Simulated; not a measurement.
All-electron atom: Lr4+ in [Rn] 5f13. All-electron calculation, Dirac Kohn-Sham, exchange-only B88, spin-unpolarised, spherical densities, finite nucleus; open shells fill j = l - 1/2 first; Fermi nuclear charge, rms radius 5.95 fm (estimated from 0.836 A^(1/3) + 0.57 fm). Program: a radial shooting solver on a logarithmic mesh with Libxc functionals.

Normalised radial functions P(r) = r R(r) (large component), r in bohr:

r	5d5/2	7s1/2
0.0004884	0.0000	0.0285
0.0007768	0.0000	0.0375
0.001235	0.0000	0.0479
0.001965	0.0002	0.0585
0.003125	0.0007	0.0663
0.00497	0.0025	0.0650
0.007841	0.0085	0.0455
0.01247	0.0280	-0.0013
0.01983	0.0843	-0.0662
0.03155	0.2188	-0.0968
0.05017	0.4446	-0.0142
0.07979	0.5713	0.1263
0.1269	0.1346	0.0374
0.2018	-0.7057	-0.1859
0.321	-0.3726	0.0850
0.5105	1.0968	0.1954
0.8055	1.2165	-0.3435
1.281	0.3779	-0.1119
2.037	0.0340	0.6563
3.24	0.0006	0.5748
5.153	0.0000	0.1121
8.196	0.0000	0.0032

5d5/2: eigenvalue -192.91 eV, 2 radial nodes at r = 0.137, 0.362 bohr, <r> = 0.713 bohr, 90 % of the charge inside 1.03 bohr. 7s1/2 (empty): eigenvalue -34.742 eV, 6 radial nodes at r = 0.0123, 0.0524, 0.135, 0.294, 0.608, 1.37 bohr, <r> = 2.64 bohr, 90 % of the charge inside 3.72 bohr.

Timing: the run behind this took 0.22 s on one thread (processor not recorded).
